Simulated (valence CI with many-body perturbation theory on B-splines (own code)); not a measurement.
Values are calculated unless marked as measured or tabulated.
# Hyperfine factors and g values of Ac LI

Method: valence CI with perturbative core correlation (CI+MBPT): three valence electrons over a frozen Dirac-Fock core [Kr], radial functions for each j: 9 s, 9 p, 10 d, 8 f, 5 g, 3 h, 1 i, with the one-electron correlation potential Σ1, the two-electron term Σ2, the three-electron term Σ3, Breit, model QED; selected CI, second order for the rest (own B-spline code, finite nucleus).

No measured spectrum was set against this ion. As an estimate, large intervals hold to a few tenths of a per cent, small ones and those within an open d or f shell to about a per cent. Only levels of the ground parity were solved; by the run's estimate the other parity begins above the list, which can be wrong where configurations are misplaced.

A/g_I is the dipole constant over the nuclear g factor μ/I (μ in nuclear magnetons, uniformly magnetised nucleus), B/Q the quadrupole constant per barn. Both hold the static response of the core; the bare values leave it out. Large factors of s and p1/2 electrons are usually good to 5 to 10 %; those of open d and f shells near neutrality can be off by tens of per cent, and small factors of p3/2, d and f electrons come from cancelling terms and can be off by a factor of two or in sign, in half-filled shells by more. B is blank for J = 1/2, where it vanishes, and for nearly pure S terms. Energies count from the lowest level.

Levels are named by their leading jj configuration (3d3/2^4 stands for four electrons in 3d with j = 3/2), which in mixed levels can hold well under half, so a name can repeat and another be missing. Letters in brackets count levels of one name in rising energy.

| Level | E (cm⁻¹) | g | A/g_I (MHz) | A/g_I bare | B/Q (MHz/b) | B/Q bare |
| --- | --- | --- | --- | --- | --- | --- |
| (4d3/2^3) J=3/2 | 0 | 0.742 | 60200 | 58600 | -41400 | -40200 |
| (4d3/2^2 4d5/2) J=5/2 [a] | 363790 | 1.059 | 33400 | 33200 | -22100 | -21600 |
| (4d3/2^2 4d5/2) J=3/2 | 386520 | 1.163 | 26300 | 26700 | -6290 | -6080 |
| (4d3/2^2 4d5/2) J=9/2 | 407150 | 1.030 | 38000 | 37800 | 45400 | 43700 |
| (4d3/2^2 4d5/2) J=7/2 | 407650 | 1.035 | 36900 | 36600 | 17900 | 17200 |
| (4d3/2^2 4d5/2) J=1/2 | 409280 | 1.794 | -29900 | -26500 |  |  |
| (4d3/2^2 4d5/2) J=5/2 [b] | 504800 | 1.218 | 22000 | 22600 | 70400 | 68000 |
| (4d3/2 4d5/2^2) J=7/2 [a] | 763710 | 1.133 | 26000 | 26200 | -7360 | -7200 |
| (4d3/2 4d5/2^2) J=9/2 | 785320 | 1.132 | 28000 | 28200 | 10700 | 10100 |
| (4d3/2 4d5/2^2) J=3/2 [a] | 802180 | 1.104 | 32000 | 32100 | -39000 | -37700 |
| (4d3/2 4d5/2^2) J=1/2 | 814770 | 1.529 | -14600 | -12600 |  |  |
| (4d3/2 4d5/2^2) J=5/2 [a] | 816990 | 1.321 | 7030 | 8140 | 44800 | 43300 |
| (4d3/2 4d5/2^2) J=11/2 | 824260 | 1.084 | 31900 | 31900 | 82800 | 80100 |
| (4d3/2 4d5/2^2) J=5/2 [b] | 857280 | 1.081 | 34500 | 34400 | -16100 | -15600 |
| (4d3/2 4d5/2^2) J=7/2 [b] | 857920 | 1.081 | 33200 | 33200 | 16800 | 16400 |
| (4d3/2 4d5/2^2) J=3/2 [b] | 940030 | 0.862 | 54900 | 53900 | 54900 | 53100 |
| (4d5/2^3) J=9/2 | 1184700 | 1.171 | 22200 | 22600 | 4130 | 4010 |
| (4d5/2^3) J=3/2 | 1236900 | 1.160 | 22700 | 23100 | 1830 | 1740 |
| (4d5/2^3) J=5/2 | 1278400 | 1.173 | 22200 | 22600 | 3820 | 3690 |

Problem. Take the isotope of mass number 227, with I = 3/2, μ = 1.1 μN and Q = 1.74 b. What is the hyperfine structure of (4d3/2 4d5/2^2) J=7/2 [a]?

Solution. From the table A = 19000 MHz, B = -12800 MHz. Shifts from the centre of gravity in MHz: F = 2: -135000, F = 3: -69000, F = 4: 10700, F = 5: 96600.

The run behind this took 58 s (wall time) on one thread of Arm Neoverse V1. The host was shared with other jobs.
